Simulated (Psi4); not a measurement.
Psi4 was given this input:
```
memory 2 GB

molecule mol {
0 2
C    -0.004950   -0.005289    0.303986
Cl   -0.000024    1.675961   -0.006623
Cl    1.451799   -0.836933   -0.026704
Cl   -1.450028   -0.837161   -0.073962
}

set {
  basis def2-sv(p)
  reference uks
}

energy('tpss')
print_variables()
```

Q: What does this run give for the nuclear repulsion energy, <S^2>, total energy, dipole moment, number of basis functions?

A: 
```yaml
nuclear_repulsion_energy: 252.7962 Eh
"<S^2>": 0.753
total_energy: -1418.244046 Ha
dipole_moment: 0.27 D
number_of_basis_functions: 68
```

These values belong to the state on which the SCF converged, which isn't shown to be the lowest.
